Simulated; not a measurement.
Computed order of ionisation of thorium. At each step one electron was removed from each of the four highest sub-shells of the ion before, moves of one valence electron (up to charge 6) and the configuration listed by NIST were tried, and the lowest configuration was kept. Method: scalar-relativistic Kohn-Sham, PBEsol, spin-polarised, spherical densities, finite nucleus; Fermi nuclear charge, rms radius of each element as measured or else 0.836 A^(1/3) + 0.57 fm; computed with a radial shooting solver on a logarithmic mesh with Libxc functionals. Open shells are filled with parallel spins first.

species  lowest configuration found                 NIST configuration  margin to the next tried (eV)  IE (eV)  NIST IE (eV)       kind
Th                     [Rn] 6d2 7s2                               same                          0.125    6.172         6.307       exp.
Th+                    [Rn] 6d2 7s1  [Rn] 6d1 7s2 lies 0.383 eV higher                          0.035   12.042          12.1       exp.
Th2+                   [Rn] 5f1 6d1                               same                          0.693   17.819         18.32  semi-emp.
Th3+                       [Rn] 5f1                               same                          2.155   29.476         28.65       exp.
Th4+                           [Rn]                               same                         18.581   60.859            58     theory
Th5+                       [Hg] 6p5                               same                         24.229   72.594            69     theory
Th6+                       [Hg] 6p4                               same                         25.134   84.475            82     theory
Th7+                       [Hg] 6p3                               same                         26.116   100.24            95     theory
Th8+                       [Hg] 6p2                               same                         23.328   113.18           118     theory
Th9+                       [Hg] 6p1                               same                         25.090   126.14           133     theory
Th10+                          [Hg]                               same                         27.178   168.72           165     theory
Th11+            [Xe] 4f14 5d10 6s1                               same                         58.835   185.51           181     theory
Th12+                [Xe] 4f14 5d10                               same                         60.506   265.46           262     theory
Th13+                 [Xe] 4f14 5d9                               same                         103.39   289.54           285     theory

Reference values: NIST Atomic Spectra Database (exp. = measured, semi-emp. = semi-empirical, theory = theoretical value adopted there). Open shells are spherical and high-spin; term and fine-structure splittings are not resolved. Spin-orbit splitting is averaged out at the scalar-relativistic level.

Beside tabulated values, note that scalar-relativistic runs lack spin-orbit coupling.

Timing: 15 timed runs behind this needed 0.21 to 2.6 s of wall time each (median 0.23 s), on one thread (processor not recorded).
